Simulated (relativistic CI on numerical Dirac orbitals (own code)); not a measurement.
## Inner-shell lines of Sn²⁶⁺

Computed by Dirac-Coulomb-Breit CI, separate exchange-only KLI orbitals for each configuration, a model potential for QED, unscaled Slater integrals (own radial code, finite nucleus).

Configuration list (outside the closed core 1s2 2s2 3s2 3p6): 2p⁶3d⁶, 2p⁵3d⁷, 2p⁵3d⁶4s. Levels of other configurations are missing.

The table holds the strongest lines. The upper levels have an inner-shell vacancy. Auger decay, open to those above the ionisation limit, is not computed, and radiative decays to configurations outside the model are missing too. Absolute energies can be off by a few tenths of a per cent, so close lines can change order. LS names give the leading component, which can be well under half, for lower levels too. Brackets number the levels in order of energy.

| E (eV) | Upper | Lower | A (s⁻¹) | gA (s⁻¹) |
| --- | --- | --- | --- | --- |
| 3524.4 | 2p⁵3d⁷ ⁵F°5 [36] | 2p⁶3d⁶ ⁵D4 [1] | 8.19e+13 | 9.01e+14 |
| 3528.7 | 2p⁵3d⁷ ³H°5 [55] | 2p⁶3d⁶ ³H5 [8] | 7.51e+13 | 8.27e+14 |
| 3529.1 | 2p⁵3d⁷ ¹I°6 [72] | 2p⁶3d⁶ ¹I6 [19] | 8.89e+13 | 1.16e+15 |
| 3529.4 | 2p⁵3d⁷ ¹D°2 [104] | 2p⁶3d⁶ ¹D2 [33] | 1.42e+14 | 7.12e+14 |
| 3533.8 | 2p⁵3d⁷ ³F°4 [58] | 2p⁶3d⁶ ³H4 [6] | 1.95e+14 | 1.76e+15 |
| 3534.1 | 2p⁵3d⁷ ⁵F°4 [42] | 2p⁶3d⁶ ⁵D4 [1] | 8.15e+13 | 7.33e+14 |
| 3534.3 | 2p⁵3d⁷ ³H°6 [65] | 2p⁶3d⁶ ³H6 [7] | 2.03e+14 | 2.64e+15 |
| 3534.4 | 2p⁵3d⁷ ¹G°4 [78] | 2p⁶3d⁶ ³G4 [14] | 1.10e+14 | 9.92e+14 |
| 3535.4 | 2p⁵3d⁷ ³F°3 [70] | 2p⁶3d⁶ ³F3 [10] | 1.09e+14 | 7.65e+14 |
| 3535.6 | 2p⁵3d⁷ ³D°2 [103] | 2p⁶3d⁶ ³F3 [31] | 1.59e+14 | 7.97e+14 |
| 3536.0 | 2p⁵3d⁷ ³G°5 [81] | 2p⁶3d⁶ ³G5 [16] | 8.07e+13 | 8.88e+14 |
| 3536.8 | 2p⁵3d⁷ ⁵D°4 [46] | 2p⁶3d⁶ ⁵D4 [1] | 9.59e+13 | 8.63e+14 |
| 3536.9 | 2p⁵3d⁷ ³G°3 [83] | 2p⁶3d⁶ ³G4 [14] | 1.12e+14 | 7.84e+14 |
| 3537.6 | 2p⁵3d⁷ ³D°3 [101] | 2p⁶3d⁶ ³F4 [27] | 2.44e+14 | 1.71e+15 |
| 3537.7 | 2p⁵3d⁷ ⁵D°3 [56] | 2p⁶3d⁶ ⁵D3 [3] | 1.07e+14 | 7.48e+14 |
| 3538.5 | 2p⁵3d⁷ ³G°4 [86] | 2p⁶3d⁶ ³G5 [16] | 1.53e+14 | 1.38e+15 |
| 3540.1 | 2p⁵3d⁷ ⁵D°1 [57] | 2p⁶3d⁶ ⁵D2 [2] | 2.52e+14 | 7.57e+14 |
| 3540.5 | 2p⁵3d⁷ ¹F°3 [105] | 2p⁶3d⁶ ¹G4 [30] | 2.66e+14 | 1.87e+15 |
| 3540.6 | 2p⁵3d⁷ ⁵P°3 [51] | 2p⁶3d⁶ ⁵D4 [1] | 2.59e+14 | 1.82e+15 |
| 3540.9 | 2p⁵3d⁷ ⁵D°2 [62] | 2p⁶3d⁶ ⁵D3 [3] | 1.97e+14 | 9.87e+14 |
| 3541.1 | 2p⁵3d⁷ ¹F°3 [97] | 2p⁶3d⁶ ¹G4 [24] | 1.73e+14 | 1.21e+15 |
| 3541.4 | 2p⁵3d⁷ ³G°5 [73] | 2p⁶3d⁶ ³H6 [7] | 2.39e+14 | 2.63e+15 |
| 3541.7 | 2p⁵3d⁷ ³D°2 [92] | 2p⁶3d⁶ ³D3 [18] | 1.81e+14 | 9.05e+14 |
| 3542.4 | 2p⁵3d⁷ ¹H°5 [95] | 2p⁶3d⁶ ¹I6 [19] | 3.09e+14 | 3.40e+15 |
| 3544.4 | 2p⁵3d⁷ ³F°4 [80] | 2p⁶3d⁶ ³H5 [8] | 2.85e+14 | 2.57e+15 |
| 3545.3 | 2p⁵3d⁷ ³D°3 [75] | 2p⁶3d⁶ ³H4 [6] | 1.94e+14 | 1.36e+15 |
| 3743.8 | 2p⁵3d⁷ ³F°4 [110] | 2p⁶3d⁶ ³G5 [16] | 8.96e+13 | 8.07e+14 |
| 3748.6 | 2p⁵3d⁷ ³F°3 [114] | 2p⁶3d⁶ ³G4 [14] | 1.13e+14 | 7.92e+14 |
| 3750.1 | 2p⁵3d⁷ ³I°6 [121] | 2p⁶3d⁶ ¹I6 [19] | 1.11e+14 | 1.45e+15 |
| 3750.4 | 2p⁵3d⁷ ³G°5 [108] | 2p⁶3d⁶ ³H6 [7] | 1.52e+14 | 1.68e+15 |
| 3750.9 | 2p⁵3d⁷ ¹G°4 [138] | 2p⁶3d⁶ ¹G4 [30] | 1.22e+14 | 1.10e+15 |
| 3753.4 | 2p⁵3d⁷ ³D°3 [139] | 2p⁶3d⁶ ¹G4 [30] | 1.29e+14 | 9.00e+14 |
| 3756.1 | 2p⁵3d⁷ ⁵D°4 [107] | 2p⁶3d⁶ ⁵D3 [3] | 9.08e+13 | 8.17e+14 |
| 3758.1 | 2p⁵3d⁷ ³G°3 [134] | 2p⁶3d⁶ ¹G4 [24] | 1.59e+14 | 1.11e+15 |
| 3760.1 | 2p⁵3d⁷ ³G°5 [132] | 2p⁶3d⁶ ¹I6 [19] | 1.87e+14 | 2.06e+15 |

Run time: the run behind this needed 1.6 s (wall time) on one thread (processor not recorded).
